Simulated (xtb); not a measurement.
The xtb input:
```
$ xtb mol.xyz --gfn 1 --chrg 1 --etemp 5000 --json

# file mol.xyz
4

S      0.00815214    -0.00667796     0.11475350
H     -0.52580220     1.06636048    -0.51777110
H      1.09132467    -0.05802782    -0.69808507
H     -0.69595671    -0.90148537    -0.62019990
```

Question: Predict the total energy (a free energy at this electronic temperature) from GFN1-xTB (xtb).

Answer: -4.805921 Ha

Question: Give the HOMO-LUMO gap at the level GFN1-xTB.

Answer: 8.92 eV

Question: What is the computed partial charges in atom order (GFN1-xTB)?

Answer: S1 0.10, H2 0.30, H3 0.30, H4 0.30
